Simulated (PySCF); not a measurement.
## A series of derivatives of C[C+]1OCCO1

Parent skeleton `[CH3:1][C+:2]1[O:3][CH2:4][CH2:5][O:6]1`; one hydrogen on atom 4 is replaced by X. Hydrogens on one atom are averaged.

Theory: PBE0/pcSseg-1 with gauge-including orbitals, geometry from GFN2-xTB, in PySCF 2.14 (no solvent, single conformer, relativity neglected, rapidly exchanging positions averaged).

δ = σ(ref) − σ, references computed at the same level: 13C, 1H vs TMS; 17O vs H2O.

Parent (X = H): C1 17.2, C2 203.1, O3 258.2, C4 75.8, C5 75.8, O6 258.2, H(C1) 3.33, H(C4) 5.59, H(C5) 5.59 ppm. Effects are Δδ = δ(X) − δ(H), positive for deshielding.

Q: Give Δδ (ppm) for X = OCH3, C2H5, CH2Cl.

A: 
```csv
X,SMILES,C1,C2,O3,C4,C5,O6,H(C1),H(C4),H(C5)
OCH3,CO[C@@H]1CO[C+](C)O1,+0.9,-1.9,+59.6,+44.8,+4.4,+0.0,-0.03,+1.07,-0.27
C2H5,CC[C@@H]1CO[C+](C)O1,+0.3,-2.0,+25.0,+18.7,+5.0,-1.0,-0.08,-0.07,-0.30
CH2Cl,C[C+]1OC[C@H](CCl)O1,+0.3,-0.6,+14.5,+12.0,+4.2,+4.7,-0.05,+0.13,-0.01
```

Q: Which position responds most, and to which substituents?

A: O3: from +14.5 ppm with CH2Cl to +59.6 ppm with OCH3.

Unscaled 17O shifts of doubly bonded oxygen tend to come out too high, by tens of ppm or more. Experimental scales use liquid or dissolved standards, which lie at an offset from isolated H2O (liquid H2O: subtract about 36 ppm).

Timing: 4 timed runs behind this (PBE0/pcSseg-1 NMR shielding; inputs of 13 to 19 atoms) took 9.2 to 44 s of wall time each, on one thread (processor not recorded).
